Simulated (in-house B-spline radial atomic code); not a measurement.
## Binding energies in neutral lawrencium

NIST's tabulated ground configuration is [Rn] 5f14 7s2 7p1; each binding energy is the energy of the ion with one electron taken from that subshell, relaxed, less that of the parent. Computed with an all-electron radial atomic-structure program (B-spline basis): Dirac-Hartree-Fock, average of configuration, Fermi nucleus of rms radius 5.94651 fm. Energies include first-order Breit, QED and recoil terms.

```json
{"subshell": "1s", "X-ray name": "K", "binding energy (eV)": "152964", "-ε (eV)": "154189.2", "relaxation (eV)": "120.4"}
{"subshell": "2s", "X-ray name": "L1", "binding energy (eV)": "30099.5", "-ε (eV)": "30337.0", "relaxation (eV)": "73.3"}
{"subshell": "3s", "X-ray name": "M1", "binding energy (eV)": "7942.1", "-ε (eV)": "8021.9", "relaxation (eV)": "43.9"}
{"subshell": "3d3/2", "X-ray name": "M4", "binding energy (eV)": "5185.8", "-ε (eV)": "5244.0", "relaxation (eV)": "45.2"}
{"subshell": "3d5/2", "X-ray name": "M5", "binding energy (eV)": "4886.9", "-ε (eV)": "4939.6", "relaxation (eV)": "43.7"}
{"subshell": "4s", "X-ray name": "N1", "binding energy (eV)": "2192.6", "-ε (eV)": "2225.2", "relaxation (eV)": "23.3"}
{"subshell": "4d3/2", "X-ray name": "N4", "binding energy (eV)": "1202.5", "-ε (eV)": "1226.4", "relaxation (eV)": "21.6"}
{"subshell": "4d5/2", "X-ray name": "N5", "binding energy (eV)": "1124.6", "-ε (eV)": "1146.7", "relaxation (eV)": "20.8"}
{"subshell": "4f5/2", "X-ray name": "N6", "binding energy (eV)": "687.6", "-ε (eV)": "709.7", "relaxation (eV)": "22.1"}
{"subshell": "4f7/2", "X-ray name": "N7", "binding energy (eV)": "666.1", "-ε (eV)": "687.5", "relaxation (eV)": "21.8"}
{"subshell": "5s", "X-ray name": "O1", "binding energy (eV)": "527.3", "-ε (eV)": "541.1", "relaxation (eV)": "11.4"}
{"subshell": "5d3/2", "X-ray name": "O4", "binding energy (eV)": "187.1", "-ε (eV)": "195.8", "relaxation (eV)": "8.4"}
{"subshell": "5d5/2", "X-ray name": "O5", "binding energy (eV)": "169.8", "-ε (eV)": "177.8", "relaxation (eV)": "7.9"}
{"subshell": "6s", "X-ray name": "P1", "binding energy (eV)": "82.62", "-ε (eV)": "86.48", "relaxation (eV)": "3.42"}
{"subshell": "5f5/2", "X-ray name": "-", "binding energy (eV)": "19.71", "-ε (eV)": "25.12", "relaxation (eV)": "5.58"}
{"subshell": "5f7/2", "X-ray name": "-", "binding energy (eV)": "17.15", "-ε (eV)": "22.21", "relaxation (eV)": "5.29"}
{"subshell": "7s", "X-ray name": "-", "binding energy (eV)": "7.99", "-ε (eV)": "8.44", "relaxation (eV)": "0.43"}
{"subshell": "7p", "X-ray name": "-", "binding energy (eV)": "3.74", "-ε (eV)": "3.84", "relaxation (eV)": "0.10"}
```

Relaxation = -ε minus the binding energy without Breit, QED and recoil terms.

Emission lines follow as differences of binding energies, with λ = 12398.42 eV·Å / E:

```tsv
line	holes	energy (eV)	wavelength (Å)
M5-N7	3d5/2 → 4f7/2	4220.8	2.9375
M4-N6	3d3/2 → 4f5/2	4498.2	2.7563
```

Problem. What does it cost to remove two 5f5/2 electrons?

Solution. 54.715 eV, which is 15.29 eV more than the two single binding energies together.

Problem. What does it cost to remove both a 4d5/2 and a 4d3/2 electron?

Solution. 2366.1 eV, which is 38.96 eV more than the two single binding energies together.

Problem. What does it cost to remove both a 3s and a 5d3/2 electron?

Solution. 8151.5 eV, which is 22.34 eV more than the two single binding energies together.

Cost: 41 timed runs behind this took 3 to 3.5 s of wall time each (median 3.2 s), on one thread (processor not recorded).
